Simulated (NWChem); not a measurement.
Molecule: InH3OF2; SMILES of its parts O.[InH]([F])[F]

```xyz
7

In    -0.4485    -0.1689     0.0000
H     -1.7340    -1.2846     0.0000
F      0.2924     0.8434     1.5709
F      0.2924     0.8434    -1.5709
O      1.8311    -0.6851     0.0000
H      1.9003    -0.0696     0.7751
H      1.9003    -0.0696    -0.7751
```
Atoms are numbered in this order, from 1.

All runs: NWChem. Coordinates come from a PBE-D3(BJ)/def2-SVP optimisation. def2 effective core potentials on In; no spin-orbit coupling. Vertical excitations in the gas phase; the lowest state need not have the same character in each row.

```csv
level,"lowest excitation, singlet (eV)","lowest state with f > 0.02, singlet (eV)",orbital gap (eV)
"PBE/def2-SVP, TDA",5.76,5.79,5.54
"B3LYP/def2-SVP, TDA",6.61,6.66,7.69
"CAM-B3LYP/def2-SVP, TDA",7.17,7.23,10.75
"LDA (Slater exchange, VWN5)/def2-SVP, TDA",5.76,5.76,5.50
```
